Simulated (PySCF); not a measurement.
Constitutional and geometric isomers with formula CH6O2Si. Gas-phase values, no solvent. One relaxed conformer stands for each flexible species; it need not be the lowest. Strings in code marks are SMILES.

The S1–T1 gap (TDA) from two functionals at the same geometries (B3LYP-D3(BJ)/def2-TZVP), both in PySCF: PBE-D3(BJ)/def2-TZVP and ωB97X-D3(BJ)/def2-TZVP. Excitations are Tamm–Dancoff values on a coarser integration grid. The basis has no diffuse functions, so Rydberg states are missing or too high.

```json
[
 {"species": "`OC[SiH2]O`", "ωB97X-D3(BJ)/def2-TZVP (eV)": "0.40"},
 {"species": "`OC(O)[SiH3]` (H–O–C–Si torsion 176°, Si–C–O–H torsion 58°)", "ωB97X-D3(BJ)/def2-TZVP (eV)": "0.41"},
 {"species": "`[SiH](O)(O)C` (O–Si–O–H torsion 118°, O–Si–O–H torsion -51°)", "ωB97X-D3(BJ)/def2-TZVP (eV)": "0.38"}
]
```

**Question.** What does PBE-D3(BJ)/def2-TZVP give for each?

**Answer.** 
- `OC[SiH2]O`: 0.25
- `OC(O)[SiH3]` (H–O–C–Si torsion 176°, Si–C–O–H torsion 58°): 0.31
- `[SiH](O)(O)C` (O–Si–O–H torsion 118°, O–Si–O–H torsion -51°): 0.26
Over these rows, drawn at random from the members with no instability flagged (it was tested for open shells, ions and some series alone), PBE minus ωB97X-D3(BJ): mean -0.13 eV, from -0.15 eV to -0.10 eV.
